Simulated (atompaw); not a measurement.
**What one change does to a pseudopotential (thorium, PAW (atompaw))**

atompaw 4.2.0.5 input, output lines left out:

```
Th 90
GGA-PBE scalarrelativistic loggrid 2001 logderivrange -6 5 276
7 7 6 5 0 0
7 0 1.5
7 1 0
6 2 2
5 3 0
0 0 0
c
c
c
c
c
v
v
c
c
c
c
v
v
c
c
c
v
c
v
3
3.00 2.20 2.45 2.90
n
n
y
-0.1
n
y
1.65
n
custom polynom2 7 10 vanderbiltortho sinc
4 0 troulliermartins
2.80
2.80
2.75
2.50
3.00
3.00
3.00
1.50
```

Change: reference 5f0 6s2 6p6 6d2 7s0 7p0.

Cutoffs: the cutoffs (Ry, on a coarse ladder) from which the occupation-weighted sum of valence levels, in a spherical-Bessel basis at the reference potential, stays within 10 and 1 mRy of its value at 400 Ry; they do not see the model core or the augmentation charge, which bear on the density cutoff.

**Question.** What does the change do?

**Answer.** The potential gets neither clearly harder nor softer (25 Ry and 55 Ry → 25 Ry and 55 Ry); both files keep a bound ghost (p, s); the range in which the f phases agree narrows (upper end 4.5 → -0.1).

```csv
quantity,base,changed
"cutoff, loose",25 Ry,25 Ry
"cutoff, tight",55 Ry,55 Ry
loose cutoff by channel (10 mRy a level),"s 8 Ry, p 12 Ry, d 10 Ry","s 8 Ry, p 15 Ry, d 10 Ry"
bound ghosts,"p, s","p, s"
s: phases at 3.02 bohr within 0.05 rad from the reference energy up to (Ry; the scan ends near 5),to the end of the scan,to the end of the scan
p: phases at 3.02 bohr within 0.05 rad from the reference energy up to (Ry; the scan ends near 5),n/a,0.2
d: phases at 3.02 bohr within 0.05 rad from the reference energy up to (Ry; the scan ends near 5),2.3,1.8
f: phases at 3.02 bohr within 0.05 rad from the reference energy up to (Ry; the scan ends near 5),4.5,-0.1
lowest overlap eigenvalue by channel,"s 0.69, p 1.00, d 0.90, f 1.00","s 0.68, p 1.00, d 0.88, f 1.00"
```

 A true bound ghost makes a file unfit for plane-wave use even where its test errors are small: the radial tests pick states by their node count and pass the ghost by. The cutoffs see the waves, projectors and local potential, not the compensation charge or the core.

Time and hardware: of two timed runs behind this, the shorter took 9.6 s of wall time and the longer 11 s, on one thread (processor not recorded).
